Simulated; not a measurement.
An input meant for mer-CrBr3(THF)3 (C12H24Br3CrO3) (charge 0, quartet).

```yaml
crystal:
  periodic: [false, false, false]
  atoms:
    - {symbol: Br, position_ang: [1.291083, 0.027968, 2.295798]}
    - {symbol: Br, position_ang: [0.396892, -0.131300, -2.595686]}
    - {symbol: Br, position_ang: [3.330199, -0.224247, -0.595034]}
    - {symbol: C, position_ang: [-2.161200, -0.679804, -0.508612]}
    - {symbol: C, position_ang: [-3.437448, -0.463208, 0.299429]}
    - {symbol: C, position_ang: [-3.223740, 0.947518, 0.864885]}
    - {symbol: C, position_ang: [-1.742797, 0.917788, 1.224122]}
    - {symbol: C, position_ang: [0.308064, 2.823137, -1.172816]}
    - {symbol: C, position_ang: [0.640930, 4.248115, -0.752404]}
    - {symbol: C, position_ang: [2.066621, 4.085036, -0.209070]}
    - {symbol: C, position_ang: [1.976403, 2.771532, 0.556020]}
    - {symbol: C, position_ang: [0.377004, -2.882509, 1.062123]}
    - {symbol: C, position_ang: [0.389792, -4.330375, 0.591235]}
    - {symbol: C, position_ang: [1.524203, -4.309507, -0.442574]}
    - {symbol: C, position_ang: [1.287478, -2.986702, -1.159907]}
    - {symbol: Cr, position_ang: [0.951148, -0.066313, -0.169352]}
    - {symbol: O, position_ang: [-1.140559, 0.068960, 0.208983]}
    - {symbol: O, position_ang: [0.970788, 1.989911, -0.175422]}
    - {symbol: O, position_ang: [0.713366, -2.110180, -0.130251]}
    - {symbol: H, position_ang: [-1.829927, -1.734697, -0.575380]}
    - {symbol: H, position_ang: [-2.219773, -0.276737, -1.541226]}
    - {symbol: H, position_ang: [-4.348009, -0.557630, -0.323577]}
    - {symbol: H, position_ang: [-3.511358, -1.200985, 1.126169]}
    - {symbol: H, position_ang: [-3.423844, 1.711004, 0.083612]}
    - {symbol: H, position_ang: [-3.863915, 1.176879, 1.738997]}
    - {symbol: H, position_ang: [-1.234229, 1.900253, 1.191021]}
    - {symbol: H, position_ang: [-1.543453, 0.467607, 2.219122]}
    - {symbol: H, position_ang: [-0.769568, 2.568599, -1.162507]}
    - {symbol: D, position_ang: [0.713591, 2.561826, -2.171077]}
    - {symbol: H, position_ang: [0.567262, 4.956885, -1.600371]}
    - {symbol: H, position_ang: [-0.045502, 4.597221, 0.048206]}
    - {symbol: H, position_ang: [2.789429, 3.994249, -1.046483]}
    - {symbol: H, position_ang: [2.392644, 4.922245, 0.438273]}
    - {symbol: H, position_ang: [2.909606, 2.177164, 0.572699]}
    - {symbol: H, position_ang: [1.605016, 2.891617, 1.594271]}
    - {symbol: H, position_ang: [-0.600540, -2.517844, 1.434530]}
    - {symbol: H, position_ang: [1.141472, -2.675021, 1.838055]}
    - {symbol: H, position_ang: [0.565546, -5.035010, 1.428447]}
    - {symbol: H, position_ang: [-0.574188, -4.601923, 0.109704]}
    - {symbol: H, position_ang: [2.510819, -4.299015, 0.067002]}
    - {symbol: H, position_ang: [1.503983, -5.170260, -1.138834]}
    - {symbol: H, position_ang: [2.202745, -2.494395, -1.541399]}
    - {symbol: H, position_ang: [0.543935, -3.057840, -1.980719]}
basis:
  gaussian: {orbitals: STO-3G, fitting: {mean_field: cc-pVTZ-jkfit}}
magnetization: {spin_polarized: true, initial_magnetization: 3}
hamiltonian: {xc: {name: B2PLYP}}
scf: {omitted_lower_state_checks: [starts]}
output: {forces: true}
```

```sh
$ dft run in.yaml --threads 2 --pin off --events-out ev --progress --plain --max-ram 20480MiB --backend cuda --devices 0, --max-vram 18GiB
```

Output, abridged:

```
Error: YAML parse error: error: line 32 column 16: `D` is not an element symbol (H … Og, case-exact)
30 |     - {symbol: H, position_ang: [-1.543453, 0.467607, 2.219122]}
31 |     - {symbol: H, position_ang: [-0.769568, 2.568599, -1.162507]}
32 |     - {symbol: D, position_ang: [0.713591, 2.561826, -2.171077]}
33 |     - {symbol: H, position_ang: [0.567262, 4.956885, -1.600371]}
34 |     - {symbol: H, position_ang: [-0.045502, 4.597221, 0.048206]}
```

(1) What is wrong with this run?

Answers

(1) An element symbol is wrong. The program refused the input.

Cost: the calculation behind this (43 atoms in its input) lasted 0.05 s of wall time on one NVIDIA H100 GPU, with 2 threads of AMD EPYC 7R13. The host and GPU were shared, so the time is rough. The program was a development build.
